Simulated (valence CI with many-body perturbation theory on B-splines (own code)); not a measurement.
**Mc⁶⁶⁺: key properties**

Computed by valence CI with perturbative core correlation (CI+MBPT): three valence electrons over a frozen Dirac-Fock core [Kr] 4d10, a basis of 7 s, 7 p, 7 d, 7 f, 4 g, 2 h functions for each j, with the one-electron correlation potential Σ1, the two-electron term Σ2, the three-electron term Σ3, Breit, model QED; selected CI, second order for the rest, scaled by the run's own slope (own B-spline code, finite nucleus).

The last digits are not significant, and no measured levels were compared; by estimate large intervals hold to a few tenths of a per cent, small ones and those within an open d or f shell to about a per cent. The list stops below the first excitations out of the core. Only levels of the ground parity were solved; by the run's estimate the other parity begins above the list, which can be wrong where configurations are misplaced. The start configuration was taken from a lighter ion of the sequence.

Levels are named by their leading jj configuration (3d3/2^4 stands for four electrons in 3d with j = 3/2), which in mixed levels can hold well under half, so a name can repeat and another be missing.

Rates and lifetimes use the calculated energies. Strong lines usually hold to 10 to 20 %, long lifetimes can be off by a factor of two.

Task: What is the ground level?

Result: (4f5/2^3) J=9/2, composition 53 % 4f³ ⁴I° + 37 % 4f³ ²H° + 8 % 4f³ ²G°, g = 0.823.

Task: What is the ionisation energy?

Result: 4529.7 eV.

Task: Name the longest-lived excited levels whose lifetime is computed, and their main decay.

Result: (4f5/2^3) J=5/2 at 17.83 eV lives 26.6 ms, mostly by M1 to (4f5/2^3) J=3/2; (4f5/2^2 4f7/2) J=15/2 at 63.24 eV lives 3.12 ms, mostly by M1 to (4f5/2^2 4f7/2) J=13/2. The lifetime of (4f5/2^3) J=3/2 is too uncertain to give, and may be longer.

Task: How well does LS coupling describe the low levels?

Result: Among the lowest 20 levels the leading LS term, summed over configurations, holds 51 % on average. For single configurations the figures are 51 % in LS and 99 % in jj coupling. Terms mix most in the J = 3/2 level at 59.28 eV, where the leading one holds 33 %.

The run behind this took 37 s of wall time on one thread of Intel Xeon at 2.3 GHz. The host was shared with other jobs, which can slow a run.
